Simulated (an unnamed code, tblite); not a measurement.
Removing and adding an electron: cis-Mo(NH3)2(CO)4 (C4H6MoN2O4). Charge 0, multiplicity 1. Geometry: PBE-D4/def2-SVP. The unnamed code, gas phase; energy differences of separate SCF runs; the oxidised species was run as a doublet alone; the reduced species was run as a doublet alone.

Cartesian coordinates in Å:
```
Mo -0.1679 -0.3642 -0.1467
N -0.7547 1.3003 1.4003
H -1.2270 0.8284 2.1821
H -1.4337 1.9722 1.0210
H 0.0057 1.8526 1.8208
C 0.3777 -1.7305 -1.4411
O 0.7051 -2.5493 -2.2167
N 1.7731 0.9024 -0.5136
H 1.9719 0.8664 -1.5217
H 2.5955 0.5004 -0.0466
H 1.7505 1.9012 -0.2647
C -1.8124 -1.3758 0.1884
O -2.7981 -1.9818 0.3893
C -1.1497 0.5663 -1.6640
O -1.7512 1.0156 -2.5606
C 0.7216 -1.4896 1.2934
O 1.1936 -2.2147 2.0803
```

In the def2 sets Mo takes a core potential; there is no spin–orbit coupling. The xTB rows come from tblite. LC-ωPBE has ω = 0.4 bohr⁻¹. Correlated methods freeze 10 core orbitals; core or outer-core shells of Mo are correlated, in sets that lack core-valence functions.

Question: Estimate orbital energies and vertical ionisation energies and electron affinities at: GFN1-xTB; GFN2-xTB; PBE-D4/def2-TZVP; r2SCAN-D4/def2-TZVP; r2SCANh-D4/def2-TZVP; PBE0-D4/def2-TZVP; LC-ωPBE/def2-TZVP; B2PLYP/def2-TZVP.

Answer: 
| level | −HOMO (eV) | vertical IE (eV) | −LUMO (eV) | vertical EA (eV) | HOMO–LUMO gap (eV) | IE − EA (eV) | remarks |
| --- | --- | --- | --- | --- | --- | --- | --- |
| GFN1-xTB | 10.87 | 13.47 | 8.58 | 5.91 | 2.29 | 7.56 | – |
| GFN2-xTB | 9.39 | 11.84 | 7.03 | 4.36 | 2.36 | 7.47 | – |
| PBE-D4/def2-TZVP | 4.53 | 7.16 | 2.15 | 0.31 | 2.37 | 6.86 | HOMO above zero (-1 doublet) |
| r2SCAN-D4/def2-TZVP | 4.67 | 7.11 | 1.95 | 0.17 | 2.72 | 6.94 | HOMO above zero (-1 doublet) |
| r2SCANh-D4/def2-TZVP | 5.03 | 7.08 | 1.66 | 0.14 | 3.37 | 6.94 | HOMO above zero (-1 doublet) |
| PBE0-D4/def2-TZVP | 5.46 | 7.05 | 1.39 | 0.14 | 4.07 | 6.91 | HOMO above zero (-1 doublet) |
| LC-ωPBE/def2-TZVP | 7.56 | 6.71 | -0.60 | -0.28 | 8.16 | 6.98 | – |
| B2PLYP/def2-TZVP | – | 7.10 | – | 0.03 | – | 7.08 | test for broken spin undecided (singlet) |

   A HOMO above zero means that the electron is unbound at that level or that self-interaction error raises the level; the energy of removing that electron tells which. Raw xTB energy differences between charge states are shifted by several eV; the methods need an empirical correction for them. Sets without diffuse functions give affinities that are too small. A negative affinity means that the extra electron isn't bound; its size then hangs on the basis.

Time and hardware: timed runs behind this (inputs of 17 atoms), on AMD EPYC 7R13. For example: r2SCAN-D4/def2-TZVP single point in the unnamed code (3 runs), 6 to 15 s each on one NVIDIA H100 GPU, with 2 threads; LC-wPBE/def2-TZVP single point in the unnamed code (3 runs), 9.5 to 17 s each on one NVIDIA H100 GPU, with 2 threads; PBE0-D4/def2-TZVP single point in the unnamed code (3 runs), 11 to 27 s each on one NVIDIA H100 GPU, with 2 threads. The hosts and some GPUs were shared, and the unnamed code was a development build.
